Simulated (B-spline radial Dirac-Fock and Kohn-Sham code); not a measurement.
Model: Dirac-Fock ΔSCF + Breit + QED. Program: a radial finite-basis atomic code. Free neutral atoms up to Cf, the lines Kα1, Kβ1, Lα1, Lβ1, Lβ2, Lγ1, Lℓ and Mα1 where both subshells are closed (so no Lα of most 3d metals and no Mα of most lanthanides); Na, Y were not searched.

**Question.** W Lβ1 is computed at 9671.9 eV. Which of the searched lines of other elements lie within 98 eV and could overlap it in an energy-dispersive spectrum?

**Answer.** Ta Lβ2 at 9649.1 eV (-23); Po Lℓ at 9648.5 eV (-23); Au Lα1 at 9712.3 eV (+40).
